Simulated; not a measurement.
Nudged elastic band run: C2H6BNS

Input:

```yaml
crystal:
  periodic: [false, false, false]
  atoms:
    - { symbol: B, position_ang: [-1.411198, 0.298982, 0.104796] }
    - { symbol: C, position_ang: [0.06237, -0.27387, 0.155705] }
    - { symbol: "N", position_ang: [0.795617, -0.578566, 1.230463] }
    - { symbol: C, position_ang: [0.669404, -0.003736, -1.168733] }
    - { symbol: S, position_ang: [-0.148676, 1.63044, -0.807085] }
    - { symbol: H, position_ang: [-1.893934, 0.67998, 1.16354] }
    - { symbol: H, position_ang: [-2.159851, -0.177643, -0.73685] }
    - { symbol: H, position_ang: [1.817684, -0.617693, 1.19848] }
    - { symbol: H, position_ang: [0.361346, -0.516259, 2.153247] }
    - { symbol: H, position_ang: [1.775993, 0.022988, -1.247587] }
    - { symbol: H, position_ang: [0.196845, -0.521623, -2.025474] }
basis:
  gaussian: { orbitals: def2-SVP }
hamiltonian:
  xc: pbe
neb:
  order_check: false
  images: 7
  f_tol: 0.05
  max_iterations: 60
  initial_path: idpp
  final_atoms:
    - { symbol: B, position_ang: [-1.41131949, 0.29868848, 0.10489492] }
    - { symbol: C, position_ang: [0.0622356, -0.27420665, 0.15563463] }
    - { symbol: "N", position_ang: [0.79565202, -0.57845333, 1.23030149] }
    - { symbol: C, position_ang: [0.66936603, -0.00378496, -1.16863761] }
    - { symbol: S, position_ang: [-0.14912759, 1.63027642, -0.80762908] }
    - { symbol: H, position_ang: [-2.1604313, -0.17761954, -0.73641009] }
    - { symbol: H, position_ang: [-1.89356194, 0.68081875, 1.16344104] }
    - { symbol: H, position_ang: [1.81759708, -0.61825003, 1.19832378] }
    - { symbol: H, position_ang: [0.36192882, -0.51594934, 2.15334311] }
    - { symbol: H, position_ang: [1.77596433, 0.02334236, -1.24715746] }
    - { symbol: H, position_ang: [0.19729643, -0.52186216, -2.02560274] }
```

Command:

```bash
$ dft run input.yaml --threads 2 --pin off --max-ram 3072MiB --backend cpu --events-out ev --progress --plain --runs-dir out
```

Output, in part (warnings, iteration lines, the closing report on the highest movable image, with atoms numbered from 0):

```
NEB end point (image 0): max|allowed force component| = 8.007e-3 eV/Å (the criterion of neb.relax_end_points is 1.000e-2)
NEB end point (image 8): max|allowed force component| = 5.005e-3 eV/Å (the criterion of neb.relax_end_points is 1.000e-2)
NEB iter   1: max|band force component| = 2.710e0 eV/Å  barrier→ = 3.2138 eV  barrier← = 3.2138 eV  Δτ_max = 0.2000 Å  (282 SCF iters)
NEB iter   2: max|band force component| = 2.339e0 eV/Å  barrier→ = 2.2450 eV  barrier← = 2.2450 eV  Δτ_max = 0.1997 Å  (232 SCF iters)
NEB iter   3: max|band force component| = 1.164e0 eV/Å  barrier→ = 1.7822 eV  barrier← = 1.7822 eV  Δτ_max = 0.1995 Å  (235 SCF iters)
NEB iter   4: max|band force component| = 7.641e-1 eV/Å  barrier→ = 1.5260 eV  barrier← = 1.5260 eV  Δτ_max = 0.1994 Å  (233 SCF iters)
NEB iter   5: max|band force component| = 7.415e-1 eV/Å  barrier→ = 1.4598 eV  barrier← = 1.4598 eV  Δτ_max = 0.2000 Å  (224 SCF iters)
NEB iter   6: max|band force component| = 5.552e-1 eV/Å  barrier→ = 1.3786 eV  barrier← = 1.3786 eV  Δτ_max = 0.1237 Å  (223 SCF iters)
NEB iter   7: max|band force component| = 4.527e-1 eV/Å  barrier→ = 1.3253 eV  barrier← = 1.3253 eV  CI = image 5  Δτ_max = 0.0555 Å  (216 SCF iters)
NEB iter   8: max|band force component| = 2.185e-1 eV/Å  barrier→ = 1.3062 eV  barrier← = 1.3062 eV  CI = image 5  Δτ_max = 0.0271 Å  (222 SCF iters)
NEB iter   9: max|band force component| = 1.115e-1 eV/Å  barrier→ = 1.3006 eV  barrier← = 1.3006 eV  CI = image 5  Δτ_max = 0.0227 Å  (223 SCF iters)
NEB iter  10: max|band force component| = 1.678e-1 eV/Å  barrier→ = 1.2989 eV  barrier← = 1.2989 eV  CI = image 5  Δτ_max = 0.0114 Å  (225 SCF iters)
NEB iter  11: max|band force component| = 8.551e-2 eV/Å  barrier→ = 1.2987 eV  barrier← = 1.2987 eV  CI = image 5  Δτ_max = 0.0114 Å  (226 SCF iters)
NEB iter  12: max|band force component| = 2.673e-2 eV/Å  barrier→ = 1.2986 eV  barrier← = 1.2986 eV  CI = image 5  Δτ_max = 0.0000 Å  (427 SCF iters)
Total energy: -15154.76653847 eV, -556.9273980190 hartree
Atom 0 at    -1.539887    -0.027139     0.202062 Å, force     0.002618     0.000206    -0.000669 eV/Å
Atom 1 at     0.019834     0.177469     0.074824 Å, force     0.000190    -0.007004    -0.002038 eV/Å
Atom 2 at     0.724412     0.207211     1.297205 Å, force    -0.005700    -0.001376    -0.003745 eV/Å
Atom 3 at     0.655897    -0.522259    -1.083969 Å, force     0.002188     0.004563     0.004066 eV/Å
Atom 4 at     0.584633     1.274215    -1.407504 Å, force    -0.000959    -0.001491     0.003915 eV/Å
Atom 5 at    -1.926531    -1.095137     0.645052 Å, force     0.002173     0.002843    -0.000162 eV/Å
Atom 6 at    -2.345272     0.820561    -0.124817 Å, force    -0.001284     0.000361     0.000240 eV/Å
Atom 7 at     1.744317     0.225806     1.173153 Å, force     0.001602     0.003205    -0.001099 eV/Å
Atom 8 at     0.455924     0.998197     1.891009 Å, force     0.001391     0.001057     0.001146 eV/Å
Atom 9 at     1.660126    -0.956573    -0.909525 Å, force    -0.000226    -0.001893     0.000204 eV/Å
Atom 10 at     0.032146    -1.159351    -1.736990 Å, force    -0.001992    -0.000472    -0.001858 eV/Å
Dipole moment:     0.184405    -0.134555     0.297853 e Å
```

The run converged. A vibrational analysis at the climbing image gives one clearly imaginary mode, 344i cm⁻¹: a first-order saddle point.

Final band (atoms are numbered from 1 in the order of the input):

```csv
image,path coordinate (Å),energy (kcal/mol),dihedral H7–B1–C2–S5 (°)
0,0.00,0.0,102
1,0.72,5.5,84
2,1.44,16.2,55
3,2.16,22.9,26
4,2.88,27.3,-5
5,3.60,29.9,-33
6,4.31,25.9,-59
7,5.01,11.0,-88
8,5.72,0.0,-109
```

Run time: 87 s on 2 threads of Intel(R) Xeon(R) 6975P-C (Granite Rapids) (shared host), peak memory 0.16 GiB.
